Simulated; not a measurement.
Task: The table gives one normalised radial function P(r) = r R(r) of Am in [Rn] 5f7 7s2 (r in bohr). All-electron calculation, non-relativistic Kohn-Sham, r2SCAN, spin-polarised, spherical densities, point nucleus; open shells are filled with parallel spins first (spin-orbit coupling, left out, can overturn this in heavy ions); meta-GGA in the generalised Kohn-Sham scheme; relativity is left out, which matters for an element this heavy. Program: a radial shooting solver on a logarithmic mesh with Libxc functionals.

r,P
0.003227,0.0794
0.005257,0.1037
0.008633,0.1125
0.01406,0.0750
0.02309,-0.0380
0.03762,-0.1684
0.06178,-0.1069
0.1006,0.1980
0.1653,0.1063
0.2692,-0.3548
0.4421,0.2197
0.7202,0.3429
1.183,-0.7827
1.927,-0.7528
3.164,-0.1610
5.154,-0.0084
8.464,-0.0001
13.79,0.0000

Which n and l does it have? It may be an empty orbital.

Result: n = 6, l = 0: the number of nodes gives n - l - 1 = 5, the rise at small r (about r^(l+1)) gives l, and the extent must fit the shell. The curve is that of 6s up; the table hardly tells the two spins apart. 6s up: eigenvalue -38.412 eV, 5 radial nodes at r = 0.0202, 0.0744, 0.182, 0.392, 0.843 bohr, <r> = 1.62 bohr, 90 % of the charge inside 2.30 bohr.

Cost: the run behind this needed 0.89 s (wall time) on one thread (processor not recorded).
